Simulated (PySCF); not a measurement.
B(F)(Me)2(NH3) (C₂H₉BFN), SMILES B(C)(F)C.N (of its parts, which are bonded in the computed structure), neutral, multiplicity 1. Coordinates come from a B3LYP-D3(BJ)/def2-SVP optimisation. The structure was generated by enumeration; whether it is a known compound was not checked.

Calculation: B3LYP-D3(BJ)/def2-SVP (PySCF).

Harmonic wavenumbers (cm⁻¹): 158, 188, 206, 252, 258, 319, 365, 381, 498, 692, 704, 782, 783, 844, 854, 981, 1140, 1181, 1261, 1328, 1328, 1437, 1450, 1452, 1461, 1609, 1619, 2995, 2999, 3062, 3065, 3086, 3090, 3445, 3562, 3579. Rotational constants (GHz): 4.209, 4.146, 3.910; symmetry number 1.

**Question.** Work out the zero-point energy and the ideal-gas rigid-rotor harmonic-oscillator thermochemistry at 298.15 K and 1 atm.

**Answer.** ZPE = ½ Σ hcν = ½ × 52416 cm⁻¹ = 74.93 kcal/mol. H − E(el) = 80.24 kcal/mol. Entropy in cal/(mol K): translation 38.94, rotation 25.96, vibration 16.16, total 81.05. G − E(el) = 56.08 kcal/mol. Cp = 28.92 cal/(mol K).
